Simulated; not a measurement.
Isoelectronic series with 27 electrons, each ion in its NIST ground configuration. Calculated with a radial shooting solver on a logarithmic mesh with Libxc functionals: scalar-relativistic Kohn-Sham, PBE, spin-unpolarised, spherical densities, finite nucleus; Fermi nuclear charge, rms radius of each element as measured or else 0.836 A^(1/3) + 0.57 fm. Total energies (hartree) and mean radii <r> (bohr) (* marks an orbital that is empty in some or all of the ions):

ion,configuration,E (hartree),4p*,4s*,3d,3p,3s,2p
Os49+,[Ar] 3d9,-15420.2810,0.3781,0.3702,0.1692,0.1884,0.1892,0.06704
Au52+,[Ar] 3d9,-16857.9752,0.3585,0.3503,0.1610,0.1793,0.1794,0.06402
Pb55+,[Ar] 3d9,-18374.6609,0.3407,0.3321,0.1535,0.1709,0.1703,0.06121
At58+,[Ar] 3d9,-19973.5924,0.3245,0.3154,0.1467,0.1631,0.1619,0.05861
Ra61+,[Ar] 3d9,-21657.8620,0.3096,0.3000,0.1404,0.1560,0.1541,0.05618
Pa64+,[Ar] 3d9,-23432.4202,0.2959,0.2857,0.1347,0.1494,0.1467,0.05391
Pu67+,[Ar] 3d9,-25300.2380,0.2833,0.2723,0.1293,0.1432,0.1399,0.05179
Bk70+,[Ar] 3d9,-27268.8191,0.2716,0.2598,0.1244,0.1375,0.1334,0.04979

Time and hardware: 8 timed runs behind this took 0.08 to 4.5 s of wall time each (median 0.08 s), on one thread of AMD EPYC 7R43. The hosts were shared, so the times are rough.
